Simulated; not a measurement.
Reactions of BH₃SSeSi (`[SeH][SiH]1BS1`).

Program: an electronic-structure code. Geometries: PBE0-D4/def2-TZVP. ΔE: electronic, gas phase. CCSD(T)/CBS adds triple-zeta CCSD(T) − MP2 to the extrapolated MP2 energy (def2 sets, frozen cores). This one scheme is used for every species. Functionals use def2-TZVPP. B3LYP here is the variant with VWN-RPA as its local correlation; programs differ in this. For Ga, Se outer-core shells are correlated without core-valence functions, which leaves a few kJ/mol of doubt a bond. Scalar relativity is left out up to krypton. Each species was taken in one conformer, which may not be the lowest.

| reaction | CCSD(T)/CBS(def2) (eV) |
| --- | --- |
| `[SeH][SiH]1BS1` + `C=CCO` → `C=C([SeH])CO` + `B1[SiH2]S1` | 1.10 |
| `[SeH][SiH]1BS1` + `[CH3][Ga]([CH3])[F]` → `[CH3][Ga]([F])[SeH]` + `C[SiH]1BS1` | -0.49 |
| `[SeH][SiH]1BS1` + BH₃ → `B[SiH]1BS1` + H₂Se | 0.68 |
| `[SeH][SiH]1BS1` → `B1S[SiH2][Se]1` | ? |

**Question.** Fill in the missing values. (An estimate is asked.)

**Answer.** Computed: `[SeH][SiH]1BS1` → `B1S[SiH2][Se]1`: -1.52 eV.

Largest T1 diagnostic: 0.020, for `B[SiH]1BS1`.

Wall times of runs on species here: PBE0-D4/def2-TZVP vibrational analysis (11 runs), 3.5 s to 3.4 min each. They ran on 2 to 4 threads of various AMD EPYC and Arm Neoverse processors (where recorded), plus one NVIDIA H100 GPU for one of the runs. Some shared hosts and GPUs; development build.
